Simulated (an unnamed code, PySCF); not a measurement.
Here is a job for the unnamed code.
Unnamed-code input:
```yaml
crystal:
  periodic: [false, false, false]
  atoms:
    - {symbol: O, position_ang: [0.94252506, -0.38730969, -0.86405071]}
    - {symbol: C, position_ang: [0.65499837, 0.80417512, -0.13431585]}
    - {symbol: C, position_ang: [-0.77264665, 0.57361480, 0.38757397]}
    - {symbol: O, position_ang: [-0.82302888, -0.85937668, 0.64821064]}
    - {symbol: H, position_ang: [1.88719062, -0.47366135, -1.03570169]}
    - {symbol: H, position_ang: [1.35686075, 0.92709107, 0.69543078]}
    - {symbol: H, position_ang: [0.69795534, 1.68283732, -0.78062733]}
    - {symbol: H, position_ang: [-0.96521261, 1.10967969, 1.31661985]}
    - {symbol: H, position_ang: [-1.51192339, 0.84950994, -0.36536526]}
    - {symbol: H, position_ang: [-0.03789511, -1.13539028, -0.01681437]}
    - {symbol: H, position_ang: [-1.67705524, -1.25331484, 0.39363000]}
basis:
  gaussian:
    orbitals: STO-3G
total_charge: 1
magnetization: {spin_polarized: false}
correlation: {method: ccsd_t, electrons: outside_noble_gas}
accuracy: high
```

**Question.** Give the equivalent PySCF input.

**Answer.** Several could match; the one computed here: 
```python
from pyscf import gto, scf, cc

mol = gto.M(
    atom='''
O     0.94252506   -0.38730969   -0.86405071
C     0.65499837    0.80417512   -0.13431585
C    -0.77264665    0.57361480    0.38757397
O    -0.82302888   -0.85937668    0.64821064
H     1.88719062   -0.47366135   -1.03570169
H     1.35686075    0.92709107    0.69543078
H     0.69795534    1.68283732   -0.78062733
H    -0.96521261    1.10967969    1.31661985
H    -1.51192339    0.84950994   -0.36536526
H    -0.03789511   -1.13539028   -0.01681437
H    -1.67705524   -1.25331484    0.39363000
''',
    basis='sto-3g',
    charge=1,
    verbose=4,
)

mf = scf.RHF(mol)
mf.kernel()

mycc = cc.CCSD(mf, frozen=4)
mycc.kernel()
et = mycc.ccsd_t()
print('E(CCSD(T)) = %.10f' % (mycc.e_tot + et))
```

Both were run: the unnamed code gave -226.617747 Eh and PySCF -226.617747 Eh, 0.000 mEh apart.
